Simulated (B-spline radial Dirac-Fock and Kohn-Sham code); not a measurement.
These are calculated numbers from a radial B-spline solver; the model is independent-particle photoionisation in a Dirac-Hartree-Slater potential with a Latter tail, all multipoles, thresholds from Dirac-Fock ΔSCF. Kinetic energies are from the vacuum level. Open shells are spread statistically over j, without multiplet splitting. Without correlation, outer binding energies are uncertain by a few eV, most for open f shells.

Q: A free atom or ion in its tabulated ground configuration is ionised with 6000 eV photons and gives these photoelectron lines. Identify it and assign the lines.

| kinetic energy (eV) | relative cross section |
| --- | --- |
| 4908.1 | 100.0 |
| 5028.4 | 28.7 |
| 5038.7 | 53.8 |
| 5657.6 | 19.3 |
| 5688.8 | 1.8 |
| 5690.7 | 3.4 |

A: Mn¹¹⁺, [Ne] 3s2 3p2. Binding energies are hν less the kinetic energy: 2s 1091.9 eV, 2p1/2 971.6 eV, 2p3/2 961.3 eV, 3s 342.4 eV, 3p1/2 311.2 eV, 3p3/2 309.3 eV.

Q: A free atom or ion in its tabulated ground configuration is ionised with 5250 eV photons and gives these photoelectron lines. Identify it and assign the lines.

```
kinetic energy (eV)  relative cross section
             1523.3                    43.9
             1802.4                    55.5
             1959.6                   100.0
             4463.0                     9.0
             4573.5                     7.7
             4601.6                    13.9
             4796.2                     3.2
             4801.5                     4.4
             5051.4                     1.8
             5089.8                     1.4
             5094.8                     2.5
             5149.9                    0.18
             5150.6                    0.26
```

A: Pd⁶⁺, [Kr] 4d4. Binding energies are hν less the kinetic energy: 2s 3726.7 eV, 2p1/2 3447.6 eV, 2p3/2 3290.4 eV, 3s 787.0 eV, 3p1/2 676.5 eV, 3p3/2 648.4 eV, 3d3/2 453.8 eV, 3d5/2 448.5 eV, 4s 198.6 eV, 4p1/2 160.2 eV, 4p3/2 155.2 eV, 4d3/2 100.1 eV, 4d5/2 99.38 eV.

Q: A free atom or ion in its tabulated ground configuration is ionised with 2540 eV photons and gives these photoelectron lines. Identify it and assign the lines.

```
kinetic energy (eV)  relative cross section
              65.45                    22.9
              492.7                    33.8
              650.7                    53.9
             1210.0                    79.9
             1256.2                   100.0
             1473.2                     2.0
             1601.2                    0.98
             1908.4                     8.2
             2097.6                     9.9
             2140.0                    14.9
             2302.5                    0.59
             2354.1                    0.31
             2371.4                    13.3
             2381.1                    16.6
             2429.5                     2.0
             2495.2                     1.8
             2502.3                     2.5
             2521.3                   0.049
             2532.2                    0.21
```

A: Og, [Rn] 5f14 6d10 7s2 7p6. Binding energies are hν less the kinetic energy: 4p3/2 2474.5 eV, 4d3/2 2047.3 eV, 4d5/2 1889.3 eV, 4f5/2 1330.0 eV, 4f7/2 1283.8 eV, 5s 1066.8 eV, 5p1/2 938.8 eV, 5p3/2 631.6 eV, 5d3/2 442.4 eV, 5d5/2 400.0 eV, 6s 237.5 eV, 6p1/2 185.9 eV, 5f5/2 168.6 eV, 5f7/2 158.9 eV, 6p3/2 110.5 eV, 6d3/2 44.75 eV, 6d5/2 37.74 eV, 7p1/2 18.69 eV, 7p3/2 7.81 eV.

Q: A free atom or ion in its tabulated ground configuration is ionised with Ag Lα (2984.4 eV) photons and gives these photoelectron lines. Identify it and assign the lines.

```
kinetic energy (eV)  relative cross section
             2330.4                   100.0
             2425.7                    37.3
             2430.2                    71.8
             2805.7                    17.0
             2828.1                     2.0
             2828.8                     3.8
```

A: Sc⁷⁺, [Ne] 3s2 3p2. Binding energies are hν less the kinetic energy: 2s 654.0 eV, 2p1/2 558.7 eV, 2p3/2 554.2 eV, 3s 178.7 eV, 3p1/2 156.3 eV, 3p3/2 155.6 eV.

Q: A free atom or ion in its tabulated ground configuration is ionised with Mg Kα (1253.6 eV) photons and gives these photoelectron lines. Identify it and assign the lines.

| kinetic energy (eV) | relative cross section |
| --- | --- |
| 27.81 | 100.0 |
| 826.2 | 2.8 |
| 903.2 | 3.2 |
| 934.9 | 7.2 |
| 1062.9 | 8.4 |
| 1068.6 | 12.2 |
| 1169.2 | 0.54 |
| 1193.2 | 0.52 |
| 1197.7 | 1.1 |
| 1213.5 | 1.5 |
| 1214.2 | 2.0 |

A: Gd³⁺, [Xe] 4f7. Binding energies are hν less the kinetic energy: 3d5/2 1225.8 eV, 4s 427.4 eV, 4p1/2 350.4 eV, 4p3/2 318.7 eV, 4d3/2 190.7 eV, 4d5/2 185.0 eV, 5s 84.44 eV, 5p1/2 60.44 eV, 5p3/2 55.87 eV, 4f5/2 40.11 eV, 4f7/2 39.35 eV.

Of two of the runs behind this, the shorter took 4.1 s of wall time and the longer 7.8 s, on one thread of Arm Neoverse V1 or Intel Xeon 6975P-C (Granite Rapids). The hosts were shared with other jobs, which can slow a run.
